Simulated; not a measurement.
Problem. The berkelium ion Bk2+, 95 electrons, occupied as [Xe] 4f14 5d10 5f9 6s1.5 6p6 6d0.5 (fractional occupations, a model configuration). Calculated with a radial shooting solver on a logarithmic mesh with Libxc functionals: scalar-relativistic Kohn-Sham, r2SCAN, spin-polarised, spherical densities, finite nucleus; open shells are filled with parallel spins first (spin-orbit coupling, left out, can overturn this in heavy ions); meta-GGA in the generalised Kohn-Sham scheme; Fermi nuclear charge, rms radius 5.82 fm (estimated from 0.836 A^(1/3) + 0.57 fm). Some entries of the table are withheld. Estimate them.

| orbital | occ. | eigenvalue (eV) | <r> (bohr) |
|---|---|---|---|
| 1s up | 1 | -132217.8 | 0.01260 |
| 1s down | 1 | -132217.8 | 0.01260 |
| 2s up | 1 | -25287.30 | 0.05283 |
| 2s down | 1 | -25287.27 | 0.05283 |
| 2p up | 3 | -20603.83 | 0.04999 |
| 2p down | 3 | -20603.80 | 0.04999 |
| 3s up | 1 | -6519.810 | 0.1364 |
| 3s down | 1 | -6518.900 | 0.1364 |
| 3p up | 3 | -5231.779 | 0.1419 |
| 3p down | 3 | -5230.818 | 0.1419 |
| 3d up | 5 | -4199.573 | 0.1295 |
| 3d down | 5 | -4198.828 | 0.1295 |
| 4s up | 1 | -1731.707 | 0.2937 |
| 4s down | 1 | -1731.235 | 0.2938 |
| 4p up | 3 | -1310.501 | 0.3184 |
| 4p down | 3 | -1310.184 | 0.3184 |
| 4d up | 5 | -915.6028 | 0.3296 |
| 4d down | 5 | -915.2063 | 0.3296 |
| 4f up | 7 | -509.4895 | 0.3216 |
| 4f down | 7 | -508.6974 | 0.3215 |
| 5s up | 1 | -406.6271 | 0.6042 |
| 5s down | 1 | -404.0605 | 0.6024 |
| 5p up | 3 | -274.2790 | 0.6820 |
| 5p down | 3 | -270.7532 | 0.6794 |
| 5d up | 5 | -141.5242 | 0.7911 |
| 5d down | 5 | -137.1875 | 0.7880 |
| 6s up | 1 | -72.9582 | 1.324 |
| 6s down | 0.5 | -68.7486 | 1.343 |
| 6p up | 3 | -41.1234 | 1.643 |
| 6p down | 3 | -38.2238 | 1.678 |
| 5f up | 7 | -20.9669 | 1.186 |
| 5f down | 2 | -16.6673 | 1.228 |
| 7s up | 0 | (1) | (2) |
| 6d up | 0.5 | -14.1002 | 2.567 |
| 7s down | 0 | (3) | (4) |
| 6d down | 0 | -12.5341 | 2.673 |
| 7p up | 0 | -9.9260 | 4.344 |

Solution. 
(1) 7s up eigenvalue (eV): -15.3724
(2) 7s up <r> (bohr): 3.299
(3) 7s down eigenvalue (eV): -14.0838
(4) 7s down <r> (bohr): 3.400

Cost: the calculation behind this needed 0.37 s (wall time) on one thread (processor not recorded).
